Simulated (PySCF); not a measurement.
Screening by computed properties: pick the candidate that meets the target.

All species are isolated and taken at one optimised geometry, non-relativistic unless stated. Electronic properties by PySCF.

The conformers computed, where there is a choice (atom-mapped SMILES and torsion angles):
- `[CH3:1][SiH:2]([NH2:3])[NH2:4]`: H–N3–Si2–C1 38°, H–N3–Si2–C1 179°, H–N4–Si2–C1 -91°, H–N4–Si2–C1 59°
- `[CH3:1][S:2][Si:3]([CH3:4])([CH3:5])[S:6][CH3:7]`: C1–S2–Si3–C4 -59°, S2–Si3–S6–C7 57°

The conformers of `C=C(C)[C@H]1CN[SiH2]C1` aren't listed.

(1) Wanted: lowest triplet excitation (Tamm–Dancoff) above 4.7 eV (TDA PBE0/def2-SVPD) and HOMO energy below -7 eV (PBE0/def2-SVPD), at PBE0-D3(BJ)/def2-SVP geometries. Which candidate meets both?
A. `C=C(C)[C@H]1CN[SiH2]C1`
B. `CC1=CC=CC(C)=[NH+]1`
C. `CS[Si](C)(C)SC`
D. `N[SiH](C)N`

(2) Wanted: vertical ionisation energy above 12 eV (ΔSCF PBE0/def2-SVPD) and electronic spatial extent ⟨r²⟩ about the centre of nuclear charge above 450 bohr² (PBE0/def2-SVPD), at PBE0-D3(BJ)/def2-SVP geometries. Which candidate meets both?
A. `S(C)[Si](C)(C)SC`
B. `C=[C](C)[AlH2]`
C. `c1(cccc(C)[nH+]1)C`
D. `C[SiH](N)N`

(3) Wanted: lowest singlet excitation between 5 eV and 6 eV (TDDFT PBE0/def2-SVPD) and HOMO–LUMO gap below 6.4 eV (PBE0/def2-SVPD), at PBE0-D3(BJ)/def2-SVP geometries. Which candidate meets both?
A. `Cc1cccc(C)[nH+]1`
B. `C=C(C)[C@H]1CN[SiH2]C1`
C. `C=[C](C)[AlH2]`
D. `C[SiH](N)N`

Results:

(1) D. Computed values:
```
               species  lowest triplet excitation (Tamm–Dancoff)  HOMO energy
   CC1=CC=CC(C)=[NH+]1                                   3.81 eV    -12.26 eV
C=C(C)[C@H]1CN[SiH2]C1                                   4.20 eV     -6.42 eV
        CS[Si](C)(C)SC                                   5.17 eV     -6.72 eV
            N[SiH](C)N                                   6.15 eV     -7.09 eV
```

(2) C. Computed values:
| species | vertical ionisation energy | electronic spatial extent ⟨r²⟩ about the centre of nuclear charge |
| --- | --- | --- |
| S(C)[Si](C)(C)SC | 8.45 eV | 1459 bohr² |
| C[SiH](N)N | 9.10 eV | 436 bohr² |
| C=[C](C)[AlH2] | 9.68 eV | 463 bohr² |
| c1(cccc(C)[nH+]1)C | 14.09 eV | 975 bohr² |

(3) A. Computed values:
| species | lowest singlet excitation | HOMO–LUMO gap |
| --- | --- | --- |
| C=[C](C)[AlH2] | 4.78 eV | 6.06 eV |
| Cc1cccc(C)[nH+]1 | 5.18 eV | 5.96 eV |
| C=C(C)[C@H]1CN[SiH2]C1 | 5.56 eV | 6.73 eV |
| C[SiH](N)N | 6.44 eV | 7.67 eV |

Time and hardware: 5 timed runs behind this (TDDFT PBE0/def2-SVPD; inputs of 11 to 21 atoms) needed 68 s to 7.3 min of wall time each (median 1.8 min), on one thread of various AMD EPYC and Arm Neoverse processors (where recorded). Some hosts were shared, so the times are rough.
